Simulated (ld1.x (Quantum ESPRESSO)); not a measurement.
# Building the PAW potential for iridium (Ir) (PBE, scalar-relativistic).

```json
{
 "Element": "iridium (Ir)",
 "Generator": "ld1.x (Quantum ESPRESSO) 7.5",
 "Type": "PAW",
 "Functional": "PBE",
 "Relativity": "scalar-relativistic",
 "Frozen core": "[Xe] 4f14",
 "Valence charge": "9",
 "Reference configuration": "5d7 6s1 6p0 (charge +1)",
 "Partial waves": "6s (bound): rcut 1.90, rcutus 2.45 bohr; 6s channel at -0.05 Ry: rcut 1.90, rcutus 2.45 bohr; 6p (bound, empty): rcut 2.60, rcutus 3.50 bohr; 6p channel at 0.5 Ry: rcut 2.60, rcutus 3.50 bohr; 5d (bound): rcut 1.35, rcutus 1.70 bohr; 5d channel at 3.7 Ry: rcut 1.35, rcutus 1.70 bohr",
 "Local potential": "all-electron potential smoothed inside 2.50 bohr (lloc = -1)",
 "Core correction": "a·sin(br)/r model core, default radius (ld1.x builds one for every PAW set, though the input has nlcc=.false.)",
 "Augmentation charge": "PSQ, inside the norm-conserving radii"
}
```

All-electron outer shells of the reference configuration (PBE, scalar-relativistic, ld1.x):

```
shell  level (eV)  outermost node (bohr)  outermost maximum (bohr)
   5p      -63.05                   0.54                      1.01
   5d      -15.32                   0.59                      1.29
   6s      -13.57                   1.17                      2.32
   6p       -7.21                   1.38                      3.06
```

(1) Estimate the cutoffs (Ry, on a coarse ladder) from which the occupation-weighted sum of valence levels, in a spherical-Bessel basis at the reference potential, stays within 10 and 1 mRy of its value at 400 Ry.

(2) What does a ghost test show?

(3) Is the overlap operator S = 1 + Σ q|β⟩⟨β| positive definite (Bessel basis up to 400 Ry)?

(4) Which valence shell sets the plane-wave cutoff?

Answers

(1) 35 Ry and 60 Ry.

(2) No extra level below or beside the all-electron valence levels (s, p, d, f tested).

(3) Yes: its lowest eigenvalue is 0.38 (d channel).

(4) 5d: its level needs 40 Ry to come within 1 mRy, against 6 Ry for 6s.

Its largest configuration-test error is +11 meV (5d7 6s2 6p0). Test run stopped at test 2 of 7 (negative rho).

Run time: the run behind this needed 1.4 s of wall time on one thread (processor not recorded).
